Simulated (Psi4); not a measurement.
HBe, charge +1, singlet, geometry from GFN2-xTB (such geometries of metal compounds can be far from the true shape) (a state made from the parent by changing its charge); R2SCAN/def2-SV(P) (Psi4).

Here is a job for Psi4.
```
memory 2 GB

molecule mol {
1 1
Be   -0.000000   -0.000000   -0.279547
H     0.000000    0.000000    1.118187
}

set {
  basis def2-sv(p)
  reference rks
  puream true
}

energy('r2scan')
print_variables()
```

Output, abridged:

```
   => Loading Basis Set <=

    Name: DEF2-SV(P)
    Role: ORBITAL
    Keyword: BASIS

         ---------------------------------------------------------
                                   SCF
               by Justin Turney, Rob Parrish, Andy Simmonett
                          and Daniel G. A. Smith
                              RKS Reference
         ---------------------------------------------------------

  ==> Geometry <==

    Molecular point group: c2v
    Full point group: C_inf_v

    Geometry (in Angstrom), charge = 1, multiplicity = 1:

       Center              X                  Y                   Z               Mass
    ------------   -----------------  -----------------  -----------------  -----------------
         BE           0.000000000000     0.000000000000    -0.140585845833     9.012183065000
         H            0.000000000000     0.000000000000     1.257148154167     1.007825032230

  Running in c2v symmetry.

  Rotational constants: A = ************  B =      9.51920  C =      9.51920 [cm^-1]
  Rotational constants: A = ************  B = 285378.37892  C = 285378.37892 [MHz]
  Nuclear repulsion =    1.514386029587890

  Charge       = 1
  Multiplicity = 1
  Electrons    = 4
  Nalpha       = 2
  Nbeta        = 2

  ==> Algorithm <==

  SCF Algorithm Type is DF.
  DIIS enabled.
  MOM disabled.
  Fractional occupation disabled.
  Guess Type is SAD.
  Energy threshold   = 1.00e-06
  Density threshold  = 1.00e-06
  Integral threshold = 1.00e-12

  ==> Primary Basis <==

  Basis Set: DEF2-SV(P)
    Blend: DEF2-SV(P)
    Number of shells: 7
    Number of basis functions: 11
    Number of Cartesian functions: 11
    Spherical Harmonics?: true
    Max angular momentum: 1

  ==> DFT Potential <==

   => LibXC <=

    Version 7.1.2
    S. Lehtola, C. Steigemann, M. J. T. Oliveira, and M. A. L. Marques,  SoftwareX 7, 1–5 (2018) (10.1016/j.softx.2017.11.002)

   => Composite Functional: R2SCAN <=

    r2SCAN Meta-GGA XC Functional  (0.1021/acs.jpclett.0c02405)
    J. W. Furness, A. D. Kaplan, J. Ning, J. P. Perdew, J. Sun  J. Phys. Chem. Lett.  11, 8208–8215, 2020

    Deriv               =              1
    GGA                 =           TRUE
    Meta                =           TRUE

    Exchange Hybrid     =          FALSE
    MP2 Hybrid          =          FALSE

   => Exchange Functionals <=

    1.0000   XC_MGGA_X_R2SCAN

   => Correlation Functionals <=

    1.0000   XC_MGGA_C_R2SCAN

   => LibXC Density Thresholds  <==

    XC_MGGA_C_R2SCAN:  1.00E-15
    XC_MGGA_X_R2SCAN:  1.00E-11

   => Molecular Quadrature <=

    Radial Scheme          =       TREUTLER
    Pruning Scheme         =           NONE
    Nuclear Scheme         =       TREUTLER

    Blocking Scheme        =         OCTREE
    BS radius alpha        =              1
    Pruning alpha          =              1
    Radial Points          =             75
    Spherical Points       =            302
    Total Points           =          43789
    Total Blocks           =            403
    Max Points             =            255
    Max Functions          =             11
    Weights Tolerance      =       1.00E-15

   => Loading Basis Set <=

    Name: (DEF2-SV(P) AUX)
    Role: JKFIT
    Keyword: DF_BASIS_SCF

  ==> Integral Setup <==

  SCF_SUBTYPE=INCORE selected. In-core MEM_DF algorithm will be used.
  Using in-core AOs.

  ==> MemDFJK: Density-Fitted J/K Matrices <==

    J tasked:                   Yes
    K tasked:                    No
    wK tasked:                   No
    Algorithm:                 Core
    Schwarz Cutoff:           1E-12
    Mask sparsity (%):       0.0000
    Fitting Condition:        1E-10

   => Auxiliary Basis Set <=

  Basis Set: (DEF2-SV(P) AUX)
    Blend: DEF2-UNIVERSAL-JKFIT
    Number of shells: 23
    Number of basis functions: 69
    Number of Cartesian functions: 80
    Spherical Harmonics?: true
    Max angular momentum: 3

  Minimum eigenvalue in the overlap matrix is 6.1576989321E-02.
  Reciprocal condition number of the overlap matrix is 1.9773431778E-02.
    Using symmetric orthogonalization.

  ==> Pre-Iterations <==

  SCF Guess: Superposition of Atomic Densities via on-the-fly atomic UHF (no occupation information).

   -------------------------
    Irrep   Nso     Nmo
   -------------------------
     A1         7       7
     A2         0       0
     B1         2       2
     B2         2       2
   -------------------------
    Total      11      11
   -------------------------

  ==> Iterations <==

                           Total Energy        Delta E     RMS |[F,P]|

   @DF-RKS iter SAD:   -14.93820803002744   -1.49382e+01   0.00000e+00
   @DF-RKS iter   1:   -14.89268087196200    4.55272e-02   1.65897e-02 ADIIS/DIIS
   @DF-RKS iter   2:   -14.90485204252185   -1.21712e-02   1.07177e-02 ADIIS/DIIS
   @DF-RKS iter   3:   -14.91309589172189   -8.24385e-03   6.13414e-04 ADIIS/DIIS
   @DF-RKS iter   4:   -14.91315126177994   -5.53701e-05   1.76257e-04 ADIIS/DIIS
   @DF-RKS iter   5:   -14.91315374862614   -2.48685e-06   1.39668e-05 DIIS
   @DF-RKS iter   6:   -14.91315376454126   -1.59151e-08   1.72881e-06 DIIS
   @DF-RKS iter   7:   -14.91315376473640   -1.95140e-10   1.12865e-07 DIIS
  Energy and wave function converged.

  ==> Post-Iterations <==

   Electrons on quadrature grid:
      Ntotal   =    4.0000000181 ; deviation = 1.810e-08

    Orbital Energies [Eh]
    ---------------------

    Doubly Occupied:

[...]
    Virtual:

[...]
    Final Occupation by Irrep:
             A1    A2    B1    B2
    DOCC [     2,    0,    0,    0 ]
    NA   [     2,    0,    0,    0 ]
    NB   [     2,    0,    0,    0 ]

  @DF-RKS Final Energy:   -14.91315376473640

   => Energetics <=

    Nuclear Repulsion Energy =              1.5143860295878899
    One-Electron Energy =                 -20.9828305394400942
    Two-Electron Energy =                   7.4605140270934198
    DFT Exchange-Correlation Energy =      -2.9052232819776114
    Empirical Dispersion Energy =           0.0000000000000000
    VV10 Nonlocal Energy =                  0.0000000000000000
    Total Energy =                        -14.9131537647363963

Computation Completed

Properties will be evaluated at   0.000000,   0.000000,   0.000000 [a0]

Properties computed using the SCF density matrix

 Multipole Moments:

 ------------------------------------------------------------------------------------
     Multipole            Electronic (a.u.)      Nuclear  (a.u.)        Total (a.u.)
 ------------------------------------------------------------------------------------

 L = 1.  Multiply by 2.5417464519 to convert [e a0] to [Debye]
 Dipole X            :          0.0000000            0.0000000            0.0000000
 Dipole Y            :          0.0000000            0.0000000            0.0000000
 Dipole Z            :         -2.5250516            1.3129907           -1.2120609
 Magnitude           :                                                    1.2120609

 ------------------------------------------------------------------------------------

  Variable Map:
  ----------------------------------------------------------------------------
[...]
  Array Variable Map:
  ----------------------------------------------------------------------------
[...]
[...]
```
